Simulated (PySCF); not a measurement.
**Radial density of Np⁵⁶⁺ (neptunium, charge +56)**

TPSS, [Kr] 4d1, 2D determinant. All numbers are calculated (PySCF 2.14, the spin-free X2C one-electron Hamiltonian (Gaussian nucleus), in an even-tempered Gaussian basis (18 s from 8 bohr⁻², ratio 2.5; 14 p from 10 bohr⁻², ratio 2.5; 8 d from 10 bohr⁻², ratio 2.5; 4 f from 42 bohr⁻², ratio 2.7; 3 g from 63 bohr⁻², ratio 2.7)).

| r (bohr) | 4πr²ρ (e/bohr) | 4πr²(ρα − ρβ) |
| --- | --- | --- |
| 0.0120 | 128.1 | 0.0022 |
| 0.0202 | 123.4 | 0.0297 |
| 0.0340 | 174.8 | 0.2527 |
| 0.0573 | 152.4 | 1.2002 |
| 0.0963 | 151.6 | 1.7608 |
| 0.162 | 110.9 | 0.0168 |
| 0.272 | 50.46 | 4.3771 |
| 0.458 | 9.640 | 1.0514 |
| 0.771 | 0.03333 | 0.0060 |

Densities and radii are taken from the X2C orbitals without a picture-change correction, which distorts them close to the nucleus.

Spin-orbit coupling, absent here, splits the open shell strongly.
